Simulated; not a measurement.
Reaction (redistribution): `[OH][Zr]([Cl])([Cl])[Cl]` + `N[SiH2]C[SiH2]Cl` → `[NH2][Zr]([OH])([Cl])[Cl]` + `Cl[SiH2]C[SiH2]Cl`

Calculated with an electronic-structure code (gas phase, PBE0-D4/def2-TZVP geometries, no zero-point term in ΔE). CCSD(T)/CBS adds triple-zeta CCSD(T) − MP2 to the extrapolated MP2 energy (def2 sets, frozen cores). Functionals use def2-TZVPP. B3LYP here is the variant with VWN-RPA as its local correlation; programs differ in this. def2 core potentials past Kr. For Zr outer-core shells are correlated without core-valence functions, which leaves a few kJ/mol of doubt a bond. One conformer a species, not always the lowest.

`[OH][Zr]([Cl])([Cl])[Cl]`:

```xyz
6

O     0.389   -0.622    1.282
Zr   -0.108    0.170   -0.347
Cl    1.789    1.067   -1.374
Cl   -1.061   -1.453   -1.731
Cl   -1.660    1.867    0.066
H     0.650   -1.029    2.104
```

`N[SiH2]C[SiH2]Cl`:

Z-matrix (Å, degrees):
```
Si
C 1 1.873
N 1 1.721 2 109.5
H 1 1.484 2 111.5 3 117.1
H 1 1.495 2 106.8 3 -124.8
Si 2 1.855 1 115.7 3 172.3
H 2 1.098 1 108.2 3 52.9
H 2 1.095 1 109.0 3 -63.3
H 3 1.008 1 120.7 2 -62.3
H 3 1.007 1 119.0 2 154.9
Cl 6 2.063 2 110.0 1 53.8
H 6 1.484 2 112.0 1 172.5
H 6 1.483 2 111.1 1 -64.8
```

`[NH2][Zr]([OH])([Cl])[Cl]`:

Z-matrix (Å, degrees):
```
Zr
O 1 1.895
Cl 1 2.363 2 112.3
N 1 2.005 2 105.6 3 118.7
Cl 1 2.363 2 112.3 3 -122.6
H 2 0.954 1 163.2 3 60.9
H 4 1.012 1 125.0 2 -179.8
H 4 1.011 1 125.7 2 0.2
```

`Cl[SiH2]C[SiH2]Cl`:

Cartesian coordinates in Å:
```
Cl -1.003 -1.525 2.790
Si 0.075 -0.259 1.578
C -0.491 -0.442 -0.185
Si 0.374 0.659 -1.411
Cl -0.376 0.322 -3.298
H 1.506 -0.619 1.717
H -0.147 1.122 2.067
H -0.348 -1.484 -0.490
H -1.566 -0.233 -0.228
H 1.827 0.372 -1.450
H 0.150 2.088 -1.090
```

| level | ΔE (eV) |
| --- | --- |
| PBE-D4 | 0.38 |
| PBE | 0.37 |
| B3LYP | 0.41 |
| CCSD(T)/def2-TZVPP | 0.42 |

Task: What does CCSD(T)/CBS give? (Best estimate.)

Result: the program gave: +0.42 eV. The listed levels differ from it by -0.04, -0.05, -0.01, 0.00 eV.

Largest T1 diagnostic among the species: 0.016.

In def2-TZVPP, CCSD(T) changes the Hartree–Fock value by −0.05 eV (the triples alone add +0.01 eV) and MP2 changes it by −0.04 eV.

CCSD(T)/CBS has its own doubt, a few kJ/mol and more with outer-core shells, so smaller differences from it don't rank the levels.

Wall times of runs on species here (6 to 13 atoms): PBE-D4/def2-TZVPP single point (4 runs), 3.9 to 7 s each on 2 to 4 threads; PBE0-D4/def2-TZVPP single point (4 runs), 6 to 13 s each on 2 to 4 threads; PBE0-D4/def2-TZVP relaxation (4 runs), 13 to 46 s each on 2 to 4 threads, plus one NVIDIA H100 GPU for 2 of the runs; PBE0-D4/def2-TZVP vibrational analysis (3 runs), 57 s to 2.6 min each on 2 to 4 threads, plus one NVIDIA H100 GPU for 2 of the runs; CCSD(T)/def2-TZVPP single point (4 runs), 7 s to 5.6 min each on 2 to 4 threads, plus one NVIDIA H100 GPU for 2 of the runs. They ran on various AMD EPYC and Arm Neoverse processors (where recorded). Some hosts and some GPUs were shared with other jobs. The program was a development build.
